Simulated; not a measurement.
A geometry optimisation was started from the structure below. [CH3Se]− (intended: bonds C1–Se2, C1–H3, C1–H4, C1–H5), positions of C1 and Se2 exchanged.

```xyz
5

C      1.7651    -0.0102     0.0355
Se    -0.1790     0.0011    -0.0035
H     -0.5157    -0.6134    -0.8355
H     -0.5199     1.0258    -0.1320
H     -0.5504    -0.4033     0.9355
```
Charge -1, spin multiplicity 1.

**Question.** Does this structure survive relaxation with PBE-D3(BJ)/def2-TZVPD, restricted, and what comes out?

**Answer.** After 8 energy evaluations the energy has fallen by 13.57 eV and it keeps the bonding that the shown geometry already has, which is not the intended one. The end point (C3v): minimum.

Final geometry:
Bonds (Å): C1–Se2 1.721, Se2–H3 1.675, Se2–H4 1.675, Se2–H5 1.675; angles (°): C1–Se2–H3 128.5, C1–Se2–H4 128.5, C1–Se2–H5 128.5, H3–Se2–H4 85.3, H3–Se2–H5 85.3, H4–Se2–H5 85.3.

Another start of this set ends 7.84 eV lower at this level (the intended structure, bonds C1–Se2, C1–H3, C1–H4, C1–H5; C3v). Bonds are judged by distance (1.2 times the sum of covalent radii, 1.32 for bridging hydrogen, 1.5 where pieces are held stiffly; atoms across a flat four-ring of two O, N, S or halogen bridges, and doubly bridged s-block atoms, are not joined).
